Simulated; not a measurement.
Results of a calculation; reference values are marked as such.
Ionisation of the uranium ion U+, [Rn] 5f3 7s2, to [Rn] 5f4 as the strength of local exchange is varied. Code: a radial shooting solver on a logarithmic mesh with Libxc functionals. Model: scalar-relativistic Kohn-Sham, Slater X-alpha exchange (alpha = 2/3 is LDA exchange), no correlation, spin-polarised, spherical densities, finite nucleus; open shells are filled with parallel spins first (spin-orbit coupling, left out, can overturn this in heavy ions); Fermi nuclear charge, rms radius 5.8571 fm.

alpha  E(U+) (hartree)  exchange (hartree)  IE (eV)  -e of the level emptied (eV)  <r> of it (bohr)
0.602      -27893.8812           -403.7894   11.509                    8.583 (7s)             3.828
0.667      -27937.8614           -448.1025   11.038                    8.967 (7s)             3.777
0.7        -27960.2167           -470.6527   10.782                    9.166 (7s)             3.752
0.85       -28062.0596           -573.6019    9.484                   10.106 (7s)             3.640
0.899      -28095.4091           -607.3910    9.014                   10.424 (7s)             3.604
0.962      -28138.3455           -650.9489    8.381                   10.841 (7s)             3.559
1.019      -28177.2493           -690.4698    7.779                   11.225 (7s)             3.520
x          -27917.5541           -427.6331   11.261                    8.789 (7s)             3.800

Which alpha was used in the last row?

Answer. alpha = 0.637. NIST Atomic Spectra Database: 11.6 +/- 0.4 eV (measured). The central value is not met in this range of alpha. Open shells are spherical and high-spin; term and fine-structure splittings are not resolved. Spin-orbit splitting is averaged out at the scalar-relativistic level.

Run times: 16 timed runs behind this took 0.38 to 0.44 s of wall time each (median 0.41 s), on one thread (processor not recorded).
